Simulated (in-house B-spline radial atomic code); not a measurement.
Ionisation energies with and without relativity, with size and susceptibility from the Dirac run. Dirac energy differences include first-order Breit, QED and recoil terms. NIST's values go from ground level to ground level; the uncertainty of those that are theory runs from under 0.1 % in few-electron ions to several per cent in heavy many-electron ones. Computed with a radial B-spline atomic code at the basis-set limit: non-relativistic Hartree-Fock and Dirac-Hartree-Fock, averages of the configuration (point nuclei without relativity, finite nuclei with it).

For ions that NIST doesn't list, the configuration is carried over from the isoelectronic series.

```csv
ion,configuration,configuration after,ionisation non-relativistic (eV),ionisation Dirac Breit and QED (eV),tabulated value (eV),radius at density 0.001 (bohr),diamagnetic susceptibility (10⁻⁶ cm³/mol)
Ar3+,[Ne] 3s2 3p3,[Ne] 3s2 3p2,56.53,56.53,59.58,2.979,-9.6308
Co3+,[Ar] 3d6,[Ar] 3d5,53.44,53.10,51.27,2.654,-10.245
Ni3+,[Ar] 3d7,[Ar] 3d6,55.48,55.12,54.92,2.618,-10.125
Cu3+,[Ar] 3d8,[Ar] 3d7,?,?,?,?,?
Ga3+,[Ar] 3d10,[Ar] 3d9,61.42,60.94,63.241,2.511,-9.7039
Sr3+,[Ar] 3d10 4s2 4p5,[Ar] 3d10 4s2 4p4,56.07,56.22,56.28,3.157,-17.683
Zr3+,[Kr] 4d1,[Ar] 3d10 4s2 4p6,33.77,33.34,34.41836,3.242,-19.218
Nb3+,[Kr] 4d2,[Kr] 4d1,?,?,?,?,?
Rh3+,[Kr] 4d6,[Kr] 4d5,45.93,45.34,42,3.149,-20.779
Xe3+,[Kr] 4d10 5s2 5p3,[Kr] 4d10 5s2 5p2,?,?,?,?,?
Hf3+,[Xe] 4f14 5d1,[Xe] 4f14,32.98,31.97,33.37,3.282,-26.502
W3+,[Xe] 4f14 5d3,[Xe] 4f14 5d2,37.14,36.00,38.2,3.415,-28.32
Po3+,[Xe] 4f14 5d10 6s2 6p1,[Xe] 4f14 5d10 6s2,33.46,34.32,36,3.715,-35.267
Mc3+,[Rn] 5f14 6d10 7s2,[Rn] 5f14 6d10 7s1,34.12,46.52,-,3.513,-45.063
```

Q: Fill in the row of Cu3+.

A: ionisation non-relativistic (eV): 57.49; ionisation Dirac Breit and QED (eV): 57.09; tabulated value (eV): 57.38; radius at density 0.001 (bohr): 2.582; diamagnetic susceptibility (10⁻⁶ cm³/mol): -9.9924.

Q: Fill in the row of Nb3+.

A: ionisation non-relativistic (eV): 36.26; ionisation Dirac Breit and QED (eV): 35.80; tabulated value (eV): 37.611; radius at density 0.001 (bohr): 3.288; diamagnetic susceptibility (10⁻⁶ cm³/mol): -20.015.

Q: Fill in the row of Xe3+.

A: ionisation non-relativistic (eV): 41.17; ionisation Dirac Breit and QED (eV): 41.46; tabulated value (eV): 42.2; radius at density 0.001 (bohr): 3.665; diamagnetic susceptibility (10⁻⁶ cm³/mol): -29.072.

Run times: 56 timed runs behind this took 0.03 to 2.4 s of wall time each (median 0.43 s), on one thread (processor not recorded).
